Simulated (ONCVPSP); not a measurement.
# Scattering properties, ONCV potential for Sm (Z = 62)

- Element: Sm
- Generator: ONCVPSP 4.0.1
- Type: optimised norm-conserving Vanderbilt (ONCV)
- Functional: LDA (Perdew-Wang 92)
- Relativity: scalar-relativistic
- Frozen core: [Kr] 4d10
- Valence charge: 16
- Reference configuration: 4f6 5s2 5p6 (charge +2)
- Partial waves: 5s: rc 1.45 bohr, ncon 5, nbas 8, qcut 4.1 1/bohr, 2 projectors, debl 0.3 Ha; 5p: rc 1.90 bohr, ncon 3, nbas 8, qcut 4.4 1/bohr, 2 projectors, debl 3.1 Ha; d scattering state at 0.1 Ha: rc 1.85 bohr, ncon 5, nbas 8, qcut 5.2 1/bohr, 2 projectors, debl 1.9 Ha; 4f: rc 1.55 bohr, ncon 4, nbas 9, qcut 11.4 1/bohr, 2 projectors, debl 2 Ha
- Local potential: polynomial inside 1.20 bohr (lpopt 5, dvloc0 0 Ha)
- Core correction: none

In the s channel the program set the typed energies aside and used -2.090, 0.250 Ha. In the d channel the program set the typed energies aside and used 0.050, 1.950 Ha.

The phase is arctan(r·R′/R) of the radial function R(r), unwrapped; energies in Ha, scanned from -4 to 5 Ha. A pole is an energy at which the radial function vanishes at the test radius. The pseudo phase is shifted by a multiple of π to meet the all-electron one at the reference energy, and phase errors are pseudo minus all-electron; the curves can meet again beyond the range given. Levels narrower than the energy grid can be missing from the lists of poles.

For each channel, where are the poles, and over which energies does the pseudopotential scatter like the atom?

```tsv
channel	radius (bohr)	reference energy (Ha)	poles, all-electron	poles, pseudo	unbroken range about the reference energy with phases within 0.05 rad	phase error 1 Ha above the reference energy (rad)
s	1.47	-2.09	0.98	0.98	the whole range	-0.000
p	1.92	-1.35	-0.21	-0.22, 4.36	below 2.7	-0.000
d	1.88	0.05	1.82	1.82	below 4.2	-0.000
f	1.57	-0.59	-0.19	-0.19	the whole range	+0.000
```

Note: ghosts flagged at negative energy: s at -2.62 eV; GHOST(+) flagged for p at 121.1 eV. A true bound ghost makes a file unfit for plane-wave use.

Phases in the s channel:

| E (Ha) | all-electron | pseudo |
| --- | --- | --- |
| -3.98 | 0.624 | 0.621 |
| -3.50 | 0.210 | 0.207 |
| -3.02 | -0.361 | -0.362 |
| -2.54 | -0.825 | -0.825 |
| -2.06 | -1.098 | -1.098 |
| -1.58 | -1.258 | -1.258 |
| -1.10 | -1.359 | -1.359 |
| -0.62 | -1.430 | -1.430 |
| -0.14 | -1.483 | -1.483 |
| 0.34 | -1.525 | -1.525 |
| 0.82 | -1.560 | -1.560 |
| 1.30 | -1.591 | -1.591 |
| 1.78 | -1.621 | -1.620 |
| 2.26 | -1.649 | -1.648 |
| 2.74 | -1.678 | -1.677 |
| 3.22 | -1.710 | -1.708 |
| 3.70 | -1.746 | -1.744 |
| 4.18 | -1.789 | -1.786 |
| 4.66 | -1.844 | -1.841 |

The ONCVPSP run behind this took 5.8 s of wall time on one thread (processor not recorded).
